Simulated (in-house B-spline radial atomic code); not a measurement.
Th⁷⁺. Computed with a B-spline radial atomic code. Model: all-electron spherical atom, spin shells full or empty, radial basis limit, no spin-orbit coupling, Breit or QED, empty-state partial waves extrapolated as (l+1/2)^-4, RPA, G0W0 and static COHSEX of the highest shell as one setting changes (uncorrelated shells keep exact exchange).

Without the two-electron picture change, core correlation of heavy ions comes too large.

Given: element Th; charge 7; filled core Xe; hamiltonian one-electron scalar X2C; mean-field start PBE; highest l of empty states 9; nuclear rms radius 5.7848 fm; highest mean-field shell 6p up.

Shell: 4f 7 7, 5d 5 5, 6s 1 1, 6p 3 0 (electrons up and down).

| lowest nl shells left uncorrelated | RPA correlation energy (hartree) | G0W0 level (eV) | G0W0 minus most complete (meV) | COHSEX level (eV) | linearised minus solved G0W0 (meV) |
| --- | --- | --- | --- | --- | --- |
| 0 | -7.6645 | -100.97 | 0 | -103.38 | -42.6 |
| 1 | ? | ? | ? | ? | ? |
| 2 | -7.1618 | -100.97 | 0.4 | -103.38 | -42.6 |
| 3 | -6.5174 | -100.97 | 1.2 | -103.38 | -42.6 |
| 4 | -6.3132 | -100.97 | 0.8 | -103.38 | -42.6 |
| 5 | -5.6764 | -100.97 | -3.7 | -103.39 | -42.7 |
| 6 | -4.6057 | -100.96 | 5.1 | -103.37 | -42.5 |
| 7 | -4.4178 | -100.97 | 0.5 | -103.38 | -42.6 |
| 8 | -3.8474 | -101 | -29.5 | -103.44 | -43.1 |
| 9 | -2.8644 | -100.97 | -0.7 | -103.39 | -42.5 |
| 10 | -1.4441 | -100.86 | 105.4 | -103.19 | -40.8 |
| 11 | -1.3096 | -100.86 | 105 | -103.2 | -40.7 |
| 12 | -0.89537 | -100.85 | 119.7 | -103.18 | -41.5 |
| 13 | ? | ? | ? | ? | ? |
| 14 | -0.065296 | -100.48 | 484 | -102.12 | -41.6 |

Task: What follows for lowest nl shells left uncorrelated = 1?

Result: RPA correlation energy -7.3856 hartree; G0W0 level -100.97 eV; G0W0 minus most complete 0.3 meV; COHSEX level -103.38 eV; linearised minus solved G0W0 -42.6 meV.

Task: What follows for lowest nl shells left uncorrelated = 13?

Result: RPA correlation energy -0.16465 hartree; G0W0 level -100.42 eV; G0W0 minus most complete 549.9 meV; COHSEX level -102.37 eV; linearised minus solved G0W0 -38.4 meV.

Time and hardware: 15 timed runs behind this took 1.3 to 8.5 s of wall time each (median 4.7 s), on one thread of Arm Neoverse V1. The hosts were shared, so the times are rough.
